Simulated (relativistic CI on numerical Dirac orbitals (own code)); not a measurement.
Calculated levels, Rn32+

Method of calculation: Dirac-Coulomb-Breit CI, orbitals from a KLI potential per configuration, model QED (radiative potential, 1s self-energy scaled to tabulated hydrogen-like ionisation energies), unscaled Slater integrals (own radial code, finite nucleus).

Configurations in the expansion (outside the closed core [Ar] 3d10 4p6 4d10): 4s2.4f8, 4s2.4f7.5s, 4s2.4f6.5s2, 4s.4f9, 4f10, 4f9.5s. Levels of other configurations are missing.

The lowest level is 4s2.4f8 7F_6, with 53 % of that term; Hund's rules for 4s2.4f8 give 7F with J = 6, in agreement.

| No. | Configuration | Term | J | E (eV) | % | Lifetime (s) |
| --- | --- | --- | --- | --- | --- | --- |
| 1 | 4s2.4f8 | 7F | 6 | 0.0000 | 53 |  |
| 2 | 4s2.4f8 | 5D | 4 | 2.0769 | 33 | 7.38e+03 |
| 3 | 4s2.4f8 | 7F | 5 | 4.4323 | 69 | 5.31e-04 |
| 4 | 4s2.4f8 | 7F | 2 | 5.1427 | 32 | 3.82e+02 |
| 5 | 4s2.4f8 | 7F | 3 | 5.9720 | 53 | 5.49e-04 |
| 6 | 4s2.4f8 | 7F | 0 | 7.2974 | 47 |  |
| 7 | 4s2.4f8 | 7F | 1 | 7.5742 | 56 | 1.29e-03 |
| 8 | 4s2.4f8 | 7F | 6 | 7.7906 | 23 | 1.87e-04 |
| 9 | 4s2.4f8 | 7F | 4 | 10.0463 | 33 | 1.88e-04 |
| 10 | 4s2.4f8 | 5L | 10 | 10.5170 | 51 |  |
| 11 | 4s2.4f8 | 5H | 7 | 11.2172 | 23 | 6.41e-04 |
| 12 | 4s2.4f8 | 5D | 4 | 11.7762 | 41 | 1.04e-04 |
| 13 | 4s2.4f8 | 5H | 5 | 12.2689 | 27 | 1.98e-04 |
| 14 | 4s2.4f8 | 3K | 8 | 12.4290 | 27 | 5.69e-02 |
| 15 | 4s2.4f8 | 5L | 9 | 12.8728 | 44 | 7.17e-03 |
| 16 | 4s2.4f8 | 5G | 3 | 13.0978 | 31 | 2.60e-04 |
| 17 | 4s2.4f8 | 7F | 2 | 13.2255 | 47 | 9.51e-05 |
| 18 | 4s2.4f8 | 5H | 6 | 13.7206 | 19 | 3.65e-04 |
| 19 | 4s2.4f8 | 5G | 5 | 14.3321 | 24 | 1.45e-04 |
| 20 | 4s2.4f8 | 5G | 2 | 14.3329 | 52 | 3.19e-04 |
| 21 | 4s2.4f8 | 3H | 6 | 15.2070 | 25 | 1.23e-04 |
| 22 | 4s2.4f8 | 5I | 7 | 15.2587 | 27 | 1.96e-03 |
| 23 | 4s2.4f8 | 1S | 0 | 15.9051 | 35 | 7.76e-05 |
| 24 | 4s2.4f8 | 5F | 4 | 16.1609 | 31 | 7.40e-04 |
| 25 | 4s2.4f8 | 3G | 5 | 16.2036 | 24 | 1.27e-04 |
| 26 | 4s2.4f8 | 5D | 3 | 16.4770 | 32 | 3.28e-04 |
| 27 | 4s2.4f8 | 5H | 7 | 16.9157 | 40 | 2.79e-04 |
| 28 | 4s2.4f8 | 5P | 2 | 17.1639 | 29 | 6.37e-04 |
| 29 | 4s2.4f8 | 3H | 4 | 17.4782 | 33 | 6.71e-04 |
| 30 | 4s2.4f8 | 5L | 8 | 17.6403 | 32 | 8.41e-04 |

Energies count from the lowest computed level; lifetimes are radiative, by E1, M1, E2, M2 decay to levels of this space only; some are left blank where a channel outside the calculation adds to the decay or the decay crosses a small, uncertain gap.

The mean weight of the leading LS term, summed over parents, in these 30 levels is 36 %, and that of the leading jj configuration (from the same eigenvectors) 63 %, so jj coupling describes them better and the LS labels are nominal.

At this charge energies of transitions that change n are usually good to better than 1 %, and those within a shell (Δn = 0) to a few per cent. Terms inside the open d or f shell come out 10 to 20 % too wide with unscaled integrals.

LS names give the leading component of a level, which can be under half, so a name can repeat, a term be missing and a line seem to break the LS rules.

Run time: the calculation behind this took 0.9 s of wall time on one thread (processor not recorded).
